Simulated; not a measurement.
Species: neutral curium. Configuration: [Rn] 5f6.5 6d1 7s2 7p0.5 (fractional occupations, a model configuration). Method: Dirac Kohn-Sham, PBE, spin-unpolarised, spherical densities, finite nucleus; open shells fill j = l - 1/2 first; Fermi nuclear charge, rms radius 5.8153 fm; computed with a radial shooting solver on a logarithmic mesh with Libxc functionals.

Spin-orbit splittings of the eigenvalues, e(l+1/2) - e(l-1/2), with zeta = 2 splitting/(2l+1) and mean radii in bohr:

shell,occ.,splitting (eV),zeta (eV),<r> j=l-1/2,<r> j=l+1/2
2p,6,4739,3159,0.04254,0.05333
3p,6,1104,736.0,0.1292,0.1486
3d,10,218.5,87.39,0.1278,0.1334
4p,6,294.0,196.0,0.2961,0.3337
4d,10,53.28,21.31,0.3287,0.3397
4f,14,14.39,4.110,0.3250,0.3303
5p,6,73.20,48.80,0.6352,0.7146
5d,10,10.95,4.381,0.7890,0.8165
5f,6.5,1.430,0.4086,1.192,1.229
6p,6,12.12,8.083,1.491,1.738
6d,1,0.6804,0.2721,2.819,3.041
7p,0.5,0.7676,0.5118,4.891,5.914

The calculation behind this took 0.23 s of wall time on one thread of AMD EPYC 7R43. The host was shared with other jobs.
